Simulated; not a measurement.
Bond stretch in BrNa, triplet (an excited spin state: the ground state is a singlet).

Methods: UCCSDT(Q) = CCSDT(Q) on UHF/cc-pVDZ, cores with 3d frozen; FCI = full CI/cc-pVDZ, cores with 3d frozen run with an electronic-structure code.

Energies relative to the lowest point of each curve between 3.85 and 5.65 Å, where full CI is lowest, in kJ/mol:

```json
[
 {"R / Å": "2.23", "UCCSDT(Q)": "136.9"},
 {"R / Å": "2.36", "UCCSDT(Q)": "87.9"},
 {"R / Å": "2.47", "UCCSDT(Q)": "60.4"},
 {"R / Å": "2.80", "UCCSDT(Q)": "19.5"},
 {"R / Å": "3.00", "UCCSDT(Q)": "9.7"},
 {"R / Å": "3.42", "UCCSDT(Q)": "2.3"},
 {"R / Å": "3.85", "UCCSDT(Q)": "0.4"},
 {"R / Å": "4.59", "UCCSDT(Q)": "0.0"},
 {"R / Å": "5.65", "UCCSDT(Q)": "0.4"},
 {"R / Å": "6.35", "UCCSDT(Q)": "0.7"},
 {"R / Å": "8.32", "UCCSDT(Q)": "1.2"},
 {"R / Å": "9.74", "UCCSDT(Q)": "1.3"}
]
```

Task: Estimate the FCI values at these points.

Result: 2.23: 136.9; 2.36: 87.9; 2.47: 60.4; 2.80: 19.4; 3.00: 9.7; 3.42: 2.2; 3.85: 0.4; 4.59: 0.0; 5.65: 0.4; 6.35: 0.7; 8.32: 1.2; 9.74: 1.3 (kJ/mol).
